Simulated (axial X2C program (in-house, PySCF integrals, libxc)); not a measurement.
**How the levels of NBkO²⁺ (f(δφ)4 f(π)0 orbitals) move with the bond length**

Calculated with an in-house all-electron X2C program for linear molecules (integrals from PySCF): two-component X2C with atomic mean-field Coulomb and Gaunt terms, basis N dyall-v2z, Bk dyall-v2z, O dyall-v2z (cores contracted in-house). Orbitals come from Hartree–Fock averaged over the configuration Bk f(δφ)4 f(π)0; CI then distributes these electrons over the f(δφ), f(π) shells of Bk.

At N–Bk–O held linear, bonds 1.975 and 1.680 Å (the second held):

```
 Ω  energy (cm⁻¹)     g∥  configuration
 0              0   0.00    100% f(δφ)4
 1           1048   3.03    100% f(δφ)4
 5           2443  12.70    100% f(δφ)4
 4           4645   9.03     99% f(δφ)4
 2           5269   6.02     99% f(δφ)4
 6           5747  13.51    100% f(δφ)4
 0           9995   0.00    100% f(δφ)4
 1          12104   2.78    100% f(δφ)4
10          13356  21.31    100% f(δφ)4
 5          15121  11.15    100% f(δφ)4
 5          17182  10.19    100% f(δφ)4
 0          17778   0.00    100% f(δφ)4
 6          18257  12.48    100% f(δφ)4
 0          18904   0.00    100% f(δφ)4
```

g∥ is the magnitude of 2⟨Lz + ge Sz⟩ for the +Ω component. The lowest 14 levels at most are listed.

At N–Bk–O held linear, bonds 1.837 and 1.680 Å (the second held):

```json
{"Ω": "0", "energy (cm⁻¹)": "0", "g∥": "0.00", "configuration": "100% f(δφ)4"}
{"Ω": "1", "energy (cm⁻¹)": "794", "g∥": "3.07", "configuration": "99% f(δφ)4"}
{"Ω": "5", "energy (cm⁻¹)": "3234", "g∥": "12.56", "configuration": "100% f(δφ)4"}
{"Ω": "2", "energy (cm⁻¹)": "4066", "g∥": "6.23", "configuration": "98% f(δφ)4"}
{"Ω": "4", "energy (cm⁻¹)": "4764", "g∥": "8.88", "configuration": "99% f(δφ)4"}
{"Ω": "6", "energy (cm⁻¹)": "8027", "g∥": "13.50", "configuration": "100% f(δφ)4"}
{"Ω": "0", "energy (cm⁻¹)": "9786", "g∥": "0.00", "configuration": "100% f(δφ)4"}
{"Ω": "1", "energy (cm⁻¹)": "12156", "g∥": "2.85", "configuration": "99% f(δφ)4"}
{"Ω": "10", "energy (cm⁻¹)": "13347", "g∥": "21.20", "configuration": "100% f(δφ)4"}
{"Ω": "5", "energy (cm⁻¹)": "15357", "g∥": "11.02", "configuration": "100% f(δφ)4"}
{"Ω": "5", "energy (cm⁻¹)": "16839", "g∥": "10.09", "configuration": "100% f(δφ)4"}
{"Ω": "6", "energy (cm⁻¹)": "18046", "g∥": "12.49", "configuration": "100% f(δφ)4"}
{"Ω": "0", "energy (cm⁻¹)": "18259", "g∥": "0.00", "configuration": "100% f(δφ)4"}
{"Ω": "4", "energy (cm⁻¹)": "18535", "g∥": "7.71", "configuration": "99% f(δφ)4"}
```

The lowest level lies 1448 cm⁻¹ above the lowest at the first distance.

(1) How does the gap from the lowest to the fifth level change between the two distances?

Dynamic correlation is missing, so gaps between terms are too wide and other configurations may lie lower; the lowest level listed is that of this model, not necessarily the ground state. At most 6 roots were kept for each Ω > 0 (twice that for Ω = 0) within 3.5 eV of the lowest, so higher up levels can be missing between those listed; levels with Ω > 0 are doubly degenerate and listed once, Ω = 0 levels singly. Some active spinors are only partly of the character that their shell is named for, so the shell names and counts are nominal. States that fill the shells left empty in the average are placed too high. The molecule was held linear; bending was not examined.

Results:

(1) From 5269 to 4764 cm⁻¹, a factor of 0.90.

Time and hardware: of two timed runs behind this (inputs of 3 atoms), the shorter took 2.5 s of wall time and the longer 2.7 s, on one thread of Arm Neoverse V1. The hosts were shared with other jobs.
